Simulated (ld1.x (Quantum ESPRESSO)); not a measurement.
Transferability test, RRKJ potential for plutonium (Pu)

ld1.x (Quantum ESPRESSO) 7.5 input, shortened:

```
&input
   title='Pu', zed=94., rel=1, dft='PBE', iswitch=3,
   config='[Rn] 5f6 6d0 7s1.5 7p0'
 /
 &inputp
   pseudotype=2, tm=.false., lloc=0,
   nlcc=.true., new_core_ps=.true., rcore=0.95
 /
4
6P  2  1   6.00   0.00  2.85  2.85  0.0
6D  3  2   0.00   0.00  3.95  3.95  0.0
5F  4  3   6.00   0.00  1.80  1.80  0.0
6S  1  0   2.00   0.00  1.45  1.45  0.0
 &test
   configts(1)='5f6 6s2 6p6 6d0 7s1.5 7p0'
 /
```

Occupied shells without a wave of their own: 7s. They enter only through the test configuration that unscreens the potential, and ld1.x also counts them in the model core charge.

Energies are relative to the spin-unpolarised reference configuration 5f6 6s2 6p6 6d0 7s1.5 7p0; without spin polarisation the order of configurations can differ from experiment. The frozen-core shift is the all-electron ΔE with the core orbitals held at their reference shape minus the fully relaxed ΔE.

ld1.x takes every shell without a wave as core, so the model core holds the 7s electrons as well and exchange and correlation see them twice. This cancels in the reference configuration, but the file is broken for other ones, and its errors say nothing about a proper core correction.

```tsv
valence configuration	charge	ΔE all-electron (eV)	error AE − PS (meV)	frozen-core shift (meV)
5f6 6s2 6p6 6d0 7s2 7p0	0	-2.529	+4.9	-2.9
5f6 6s2 6p6 6d0 7s1 7p0	+1	3.798	-65	+3.4
5f6 6s2 6p6 6d0 7s0 7p0	+2	15.519	-373	+12
5f6 6s2 6p6 6d1 7s0 7p0	+1	5.997	-159	+5.3
5f6 6s2 6p6 6d0.5 7s1.5 7p0	0	-1.254	-14	-1.9
5f6 6s2 6p6 6d0 7s1 7p1	0	0.475	-40	+0.5
5f5 6s2 6p6 6d0 7s2 7p0	+1	4.633	+154	-27
```

Levels in the configuration 5f6 6s2 6p6 6d1 7s0 7p0:

```json
{"level": "5f", "all-electron (eV)": "-7.094", "pseudo (eV)": "-7.295"}
{"level": "6s", "all-electron (eV)": "-54.127", "pseudo (eV)": "-54.319"}
{"level": "6p", "all-electron (eV)": "-27.577", "pseudo (eV)": "-27.747"}
{"level": "6d", "all-electron (eV)": "-6.138", "pseudo (eV)": "-6.300"}
```

A variational frozen-core shift is positive and of second order in the change. This column holds negative values, so the frozen-core run of ld1.x carries numerical noise or an error of first order here, and the column gives no more than the rough size of the effect.

Run time: the calculation behind this took 10 s of wall time on one thread (processor not recorded).
